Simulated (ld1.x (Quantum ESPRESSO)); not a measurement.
**PBE PAW dataset for U (Z = 92), scalar-relativistic all-electron reference.**

* Element: uranium
* Generator: ld1.x (Quantum ESPRESSO) 7.5
* Type: PAW
* Functional: PBE
* Relativity: scalar-relativistic
* Frozen core: [Xe] 4f14 5d10
* Valence charge: 14
* Reference configuration: 5f3 6s2 6p6 6d1 7s1.5 7p0 (charge +0.5)
* Partial waves: 6s (bound): rcut 1.95, rcutus 2.10 bohr; 7s (bound): rcut 1.95, rcutus 2.10 bohr; 6p (bound): rcut 3.00, rcutus 3.30 bohr; 7p (bound, empty): rcut 3.00, rcutus 3.30 bohr; 6d (bound): rcut 3.25, rcutus 4.25 bohr; 6d channel at 0.6 Ry: rcut 3.25, rcutus 4.25 bohr; 5f (bound): rcut 1.40, rcutus 1.55 bohr; 5f channel at 0.15 Ry: rcut 1.40, rcutus 1.55 bohr
* Local potential: all-electron potential smoothed inside 1.95 bohr (lloc = -1)
* Core correction: a·sin(br)/r model core inside 0.80 bohr
* Augmentation charge: PSQ, inside the norm-conserving radii

Poles of the logarithmic derivatives, all-electron (AE) and pseudo (PS). s: poles at -0.1, 2.8 (AE) and -0.1, 2.1, 3.1 (PS) Ry. p: poles at -1.9, 0.7, 3.8 (AE) and -1.9, -1.8, 0.5, 2.8 (PS) Ry. d: poles at -0.2, 1.9 (AE) and -0.2, 1.7, 3.5 (PS) Ry. f: poles at -0.4, 1.3, 3.9 (AE) and -0.4, 1.3, 3.9 (PS) Ry. Test radius 4.58 bohr.

* Configuration tests: test run stopped at test 4 of 7 (negative rho)
* Lowest eigenvalue of the overlap operator: -0.30 (p channel); it is negative, so in a basis up to 400 Ry S is not positive definite and the file is unfit for use
* Density cutoff estimated by the generator: 291 Ry

The ghost test of this file was not conclusive. Its overlap operator is not positive definite in a basis up to 400 Ry (lowest eigenvalue p -0.30), so the file is unfit for use: the generalised eigenproblem breaks down once the basis is large enough, and its test numbers describe a broken file.

The run behind this took 4.2 s (wall time) on one thread (processor not recorded).
